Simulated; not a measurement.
# Reading a saddle point

A first-order saddle point of CH9NSSi, closed shell, PBE0-D4/def2-TZVP, with one imaginary mode of 192i cm⁻¹:

Si1  (-1.168, -0.319, -0.789)
S2  (0.077, -2.372, 0.922)
H3  (-1.289, -1.524, -1.625)
H4  (-1.993, -0.155, 0.419)
H5  (-1.491, 0.851, -1.676)
H6  (0.805, -0.868, 0.114)
N7  (0.600, 0.089, -0.453)
C8  (0.819, 1.263, 0.403)
H9  (-0.119, -1.762, 2.103)
H10  (1.145, 0.150, -1.310)
H11  (0.351, 2.152, -0.022)
H12  (1.886, 1.440, 0.535)
H13  (0.376, 1.056, 1.379)
(Å)

Computed with an electronic-structure code (basis: def2-TZVPP and def2-QZVPP); correlated methods freeze the cores. Extrapolation: Hartree–Fock as exp(−7.88 √X), correlation as X^−2.97.

Problem. Which contacts change along the imaginary mode, and what lies on either side? (A judgement: the text doesn't fix the answer.)

Solution. The calculation gives: The step is SiH₄S ([SiH3][SH]) + CH₅N ([CH3][NH2]) → CH₇NSi ([CH3][NH][SiH3]) + H₂S, with the molecules in contact on both sides. Shortening one way: Si1–N7, S2–H6; lengthening the same way: Si1–S2, H6–N7.
| pair | one side (Å) | saddle (Å) | other side (Å) |
| --- | --- | --- | --- |
| Si1–N7 | 2.69 | 1.85 | 1.73 |
| S2–H6 | 3.01 | 1.86 | 1.36 |
| Si1–S2 | 2.14 | 2.95 | 4.27 |
| H6–N7 | 1.01 | 1.13 | 2.16 |

Problem. Which side is lower, and how far does the saddle lie above each? (To be estimated.)

Solution. The calculation gives: The side with Si1–S2, H6–N7 short is lower by 19.1 kJ/mol; the saddle lies 91.7 kJ/mol above it and 72.6 kJ/mol above the other (CCSD(T) at an estimated basis limit (MP2 extrapolated from triple and quadruple zeta, plus CCSD(T) − MP2 in triple zeta); electronic energies).

T1 diagnostic: at most 0.011.

Labels in which every atom is bracketed show which atoms are joined, not bond orders.

For scale, one of the runs: CCSD(T)/def2-TZVPP, 272 basis functions, launched by `dft run in.yaml --threads 8 --pin off --events-out ev --progress --plain --max-ram 19148MiB`. Time: 58 s of wall clock on 8 CPU threads of an AMD EPYC 7R43; the host was shared. Peak host memory: 6.9 GiB.
